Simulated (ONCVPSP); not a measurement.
## Fr, ONCV: configuration errors across variants

- Element: Fr (Z = 87)
- Generator: ONCVPSP 4.0.1
- Type: optimised norm-conserving Vanderbilt (ONCV)
- Functional: PBE
- Relativity: fully relativistic
- Frozen core: [Xe] 4f14 5d10
- Valence charge: 9
- Reference configuration: 6s2 6p6 7p1
- Partial waves: 6s: rc 2.55 bohr, ncon 4, nbas 8, qcut 3.7 1/bohr, 2 projectors, debl 3.2 Ha; 6p+7p: rc 4.00 bohr, ncon 4, nbas 8, qcut 3.2 1/bohr, 2 projectors; d scattering state at 0.15 Ha: rc 3.15 bohr, ncon 4, nbas 8, qcut 3.6 1/bohr, 2 projectors, debl 1.7 Ha
- Local potential: polynomial inside 1.80 bohr (lpopt 5, dvloc0 0 Ha)
- Core correction: Teter function, fcfact 6, rcfact 1

Open shells are filled in proportion to 2j + 1.

In the d channel the program set the typed energies aside and used 0.050, 1.750 Ha (j = l + 1/2; the other j can differ).

All-electron excitation energies from the reference (eV): (1) 6s2 6p6 7s1 7p0 -1.587; (2) 6s2 6p6 7p0 2.446; (3) 6s2 6p6 7s0.5 7p0 -0.053; (4) 6s1 6p6 7s1 7p0 31.522.

2 further variants failed, have other tests or too few solved ones, and are left out.

Errors AE − PS in meV (a dash: test not solved or not reliable):

| change | (1) | (2) | (3) | (4) | bound ghosts | GHOST(+) flags above zero |
| --- | --- | --- | --- | --- | --- | --- |
| base | +13 | 0.0 | +8.2 | -19 | none | s, p3/2 |
| s: qcut 2.5; p: qcut 2.1; d: qcut 2.4 | +23 | -0.2 | +17 | – | none | s, p3/2, p1/2 |
| s: qcut 2.8; p: qcut 2.4; d: qcut 2.7 | +25 | -0.1 | +17 | -105 | none | s, p3/2, p1/2 |
| s: qcut 3.1; p: qcut 2.7; d: qcut 3 | +22 | 0.0 | +15 | -54 | none | s, p3/2, p1/2 |
| s: qcut 3.5; p: qcut 3; d: qcut 3.4 | +15 | 0.0 | +9.9 | -38 | none | s, p3/2, p1/2 |
| s: qcut 4.5; p: qcut 3.9; d: qcut 4.4 | +6.8 | +0.1 | +4.2 | +8.2 | none | s, p3/2 |
| s: qcut 4.8; p: qcut 4.1; d: qcut 4.6 | +5.1 | +0.1 | +3.1 | +7.0 | none | s, p3/2 |

Problem. Give the same row for: s: qcut 4.1; p: qcut 3.5; d: qcut 4.

Solution. +9.4, 0.0, +5.9, +2.3; bound ghosts: none; GHOST(+) flags above zero: s, p3/2.

Timing: 7 timed runs behind this took 6.6 to 7.1 s of wall time each (median 7 s), on one thread (processor not recorded).
